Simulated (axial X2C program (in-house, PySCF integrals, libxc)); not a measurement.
# Curves of MdCN from open-shell CI on f13 s1

Calculated with an in-house all-electron X2C program for linear molecules (integrals from PySCF): two-component X2C with atomic mean-field Coulomb and Gaunt terms, basis Md dyall-v3z, C dyall-v3z, N dyall-av3z (cores contracted in-house). Orbitals come from Hartree–Fock averaged over the configuration Md f13 s1; CI then distributes these electrons over the f, s shells of Md.

Scan along the Md–C bond with CN moving as one mass, its bond held at 1.160 Å; masses Md 258.098 u, C 12.000 u, N 14.003 u. Energies in cm⁻¹ from the lowest point; levels are followed by energy order within each Ω. Lowest level at 2.514 Å: 100% f13 s1.

```json
{"R (Å)": "2.338", "(1)Ω=0": "928", "(1)Ω=1": "1020", "(1)Ω=2": "1439", "(2)Ω=0": "1430", "(2)Ω=1": "1760"}
{"R (Å)": "2.426", "(1)Ω=0": "182", "(1)Ω=1": "270", "(1)Ω=2": "667", "(2)Ω=0": "677", "(2)Ω=1": "979"}
{"R (Å)": "2.514", "(1)Ω=0": "0", "(1)Ω=1": "85", "(1)Ω=2": "457", "(2)Ω=0": "490", "(2)Ω=1": "765"}
{"R (Å)": "2.615", "(1)Ω=0": "299", "(1)Ω=1": "381", "(1)Ω=2": "722", "(2)Ω=0": "782", "(2)Ω=1": "1030"}
{"R (Å)": "2.715", "(1)Ω=0": "972", "(1)Ω=1": "1049", "(1)Ω=2": "1362", "(2)Ω=0": "1449", "(2)Ω=1": "1671"}
{"R (Å)": "2.828", "(1)Ω=0": "2030", "(1)Ω=1": "2103", "(1)Ω=2": "2384", "(2)Ω=0": "2502", "(2)Ω=1": "2697"}
{"R (Å)": "2.967", "(1)Ω=0": "3588", "(1)Ω=1": "3655", "(1)Ω=2": "3901", "(2)Ω=0": "4056", "(2)Ω=1": "4223"}
```

(1) Fit the curves (1)Ω=0, (1)Ω=1, (1)Ω=2, (2)Ω=0, (2)Ω=1 near their minima.

The 5 lowest curves are shown; the next is (1)Ω=3, from 956 cm⁻¹.

There is no dynamic correlation: spin–orbit spacings and, for f shells, spacings inside one term are the most reliable numbers, splittings between terms come out too wide, and energies between configurations are not reliable, so the lowest level need not be the ground state of the molecule. At most 4 roots were kept for each Ω > 0 (twice that for Ω = 0) within 2.2 eV of the lowest, so higher up levels can be missing between those listed; levels with Ω > 0 are doubly degenerate and listed once, Ω = 0 levels singly. The molecule was held linear; bending was not examined.

Results:

(1) From the open-shell CI curves, Te from the lowest:

```
 level  Te (cm⁻¹)  Re (Å)  ωe (cm⁻¹)
(1)Ω=0          0   2.504      281.6
(1)Ω=1         86   2.504      281.2
(1)Ω=2        459   2.510      278.3
(2)Ω=0        490   2.505      281.0
(2)Ω=1        768   2.510      279.0
```

Without dynamic correlation distances can be off by several hundredths of an Å (long for ionic bonds, short for multiple bonds) and the wavenumbers are rough.

Time and hardware: 9 timed runs behind this (inputs of 3 atoms) needed 4.1 to 88 s of wall time each (median 6.2 s), on one thread of AMD EPYC 7R43 (Zen 3). The hosts were shared, so the times are rough.
